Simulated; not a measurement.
Reactions of `BN=COCC`.

Calculated with an electronic-structure code (gas phase, PBE0-D4/def2-TZVP geometries, no zero-point term in ΔE). CCSD(T)/CBS adds triple-zeta CCSD(T) − MP2 to the extrapolated MP2 energy (def2 sets, frozen cores). This one scheme is used for every species, atoms too. Double bonds are as drawn, so ΔE can hold a change between cis and trans. No spin–orbit coupling; open shells (•) take unrestricted orbitals. Spin–orbit coupling would lower the free atoms: a little for B, C, O. def2 core potentials past Kr. For Hf, Se outer-core shells are correlated without core-valence functions, so the limit isn't a true one: a few kJ/mol of doubt a bond, and 10 to 20 or more in all where bonds break to atoms. Scalar relativity is left out up to krypton. Each species was taken in one conformer, which may not be the lowest. Close contacts that the SMILES don't draw, and that count in the energies: H···Hf 2.67 Å in `CC[Se][Hf]([Cl])([Cl])[Cl]`.

Q: Order these by ΔE at CCSD(T)/CBS, lowest first. (An estimate is asked.)
A. `B/N=C\OCC` → `BN=CO` + `C=C`
B. `B/N=C\OCC` → `C/N=C(\C)BO`
C. `B/N=C\OCC` + `CNBCl` → `CCN(C)BCl` + `BN=CO`
D. `B/N=C\OCC` + `[Cl][Hf]([Cl])([Cl])[SeH]` → `CC[Se][Hf]([Cl])([Cl])[Cl]` + `BN=CO`
E. `B/N=C\OCC` → B• + 3 C• + 8 H• + N• + O•
F. `B/N=C\OCC` → `COCBC=N`
G. `B/N=C\OCC` + H–F → `BN=CF` + `CCO`
H. `B/N=C\OCC` → `BC(O)C(=C)N`

A: B (-94.7 kJ/mol), D (-48.2 kJ/mol), C (-29.7 kJ/mol), G (+29.2 kJ/mol), A (+61.7 kJ/mol), H (+109.6 kJ/mol), F (+142.4 kJ/mol), E (+5551.4 kJ/mol).

Largest T1 diagnostic: 0.015, for `BN=CO`.

Wall times of runs on species here (2 to 15 atoms): PBE0-D4/def2-TZVP relaxation (13 runs), 0.76 s to 2.3 min each on 2 to 4 threads, plus one NVIDIA H100 GPU for 2 of the runs; PBE0-D4/def2-TZVP vibrational analysis (9 runs), 1.2 s to 4 min each on 2 to 4 threads, plus one NVIDIA H100 GPU for one of the runs. They ran on various AMD EPYC, Arm Neoverse and Intel Xeon processors (where recorded). Some hosts and some GPUs were shared, so the times are rough. The program was a development build.
